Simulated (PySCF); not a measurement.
Open-shell species derived from `c1ccc2c(c1)CCO2`. All by UKS B3LYP (pcH-1 on C H O) in PySCF, non-relativistic with spin–orbit coupling as a perturbation, on GFN2-xTB geometries; isolated species, one conformer each; SCF stability not tested. Couplings are magnitudes for isotopes of over 50 % abundance, averaged over nuclei equivalent by connectivity (but not across a short bond from an atom whose three angles sum to over 350°); populations are Mulliken's. The geometries weren't refined by DFT: couplings that depend on bond lengths, twists or pyramidal angles can differ widely from those at the functional's own minimum, by a factor of two or more for some ions and for spin on atoms past the first row.

```json
{"species": "C1=CC[C]2OCCC2=C1", "change": "H added to aryl C", "⟨S²⟩": "0.780", "g1": "2.0021", "g2": "2.0030", "g3": "2.0036", "largest spin population on": "carbon bonded to 2 C and H (0.54)", "largest couplings": "2 × 1H 139 MHz, 1 × 1H 35 MHz, 1 × 1H 26 MHz, 1 × 1H 9 MHz, and 2 smaller"}
{"species": "C1=CC[C]2CCOC2=C1", "change": "H added to aryl C", "⟨S²⟩": "0.785", "g1": "2.0022", "g2": "2.0026", "g3": "2.0029", "largest spin population on": "carbon bonded to 2 C and H (0.53)", "largest couplings": "2 × 1H 153 MHz, 2 × 1H 47 MHz, 1 × 1H 35 MHz, 1 × 1H 26 MHz, and 2 smaller"}
{"species": "[CH]1C=C2OCCC2=CC1", "change": "H added to aryl C", "⟨S²⟩": "0.782", "g1": "2.0021", "g2": "2.0032", "g3": "2.0038", "largest spin population on": "carbon bonded to 2 C and O (0.46)", "largest couplings": "2 × 1H 140 MHz, 1 × 1H 29 MHz, 1 × 1H 26 MHz, 2 × 1H 11 MHz, and 2 smaller"}
```

Question: Predict the same entries for `[CH]1C=C2OCCC2=C[CH+]1` [radical] (charge +1) (electron removed).

Answer: ⟨S²⟩: 0.763; g1: 2.0021; g2: 2.0039; g3: 2.0048; largest spin population on: carbon bonded to 2 C and H (0.35); largest couplings: 2 × 1H 67 MHz, 2 × 1H 53 MHz, 1 × 1H 23 MHz, 1 × 1H 7 MHz, and 2 smaller. The Mulliken spin populations are largest on C9 (+0.35), C7 (+0.25), O4 (+0.24) and C3 (+0.17). Four atoms exceed +0.15. The positive populations add up to 1.18 and the negative ones to -0.18, together 2S = 1. (Numbering: [CH:1]1[CH:2]=[C:3]2[O:4][CH2:5][CH2:6][C:7]2=[CH:8][CH+:9]1 (hydrogens: H10 on C1; H11 on C2; H12, H13 on C5; H14, H15 on C6; H16 on C8; H17 on C9).)

Question: Which has the highest and which the lowest g_iso, and which the widest g anisotropy?

Answer: Highest: [CH]1C=C2OCCC2=C[CH+]1 (charge +1 and doublet state) (2.0036, largest spin population on carbon bonded to 2 C and H). Lowest: C1=CC[C]2CCOC2=C1 (2.0026, largest spin population on carbon bonded to 2 C and H). Widest: [CH]1C=C2OCCC2=C[CH+]1 (charge +1 and doublet state), g3 − g1 = 0.0027, which alone would spread the powder pattern at 94 GHz over 4.6 mT.

Question: How many first-order lines does each doublet give under fast tumbling, over what width, and where is its centre at 9.5 GHz?

Answer: 
```tsv
species	lines	width (mT)	centre (mT)
[CH]1C=C2OCCC2=C[CH+]1 (charge +1 and doublet state)	144	9.9	338.77
C1=CC[C]2OCCC2=C1	216	13.2	338.88
C1=CC[C]2CCOC2=C1	216	16.9	338.94
[CH]1C=C2OCCC2=CC1	216	13.4	338.86
```

Splittings under 0.05 mT aren't counted.

The drawing needn't show where the spin sits: the atom drawn as the radical centre holds a spin population of 0.00 in [CH]1C=C2OCCC2=C[CH+]1 (charge +1 and doublet state), 0.34 in C1=CC[C]2OCCC2=C1, 0.45 in C1=CC[C]2CCOC2=C1 and 0.44 in [CH]1C=C2OCCC2=CC1.

Cost: 4 timed runs behind this (inputs of 17 to 18 atoms) took 95 s to 3.7 min of wall time each, on one thread of various Arm Neoverse and Intel Xeon processors. The hosts were shared, so the times are rough.
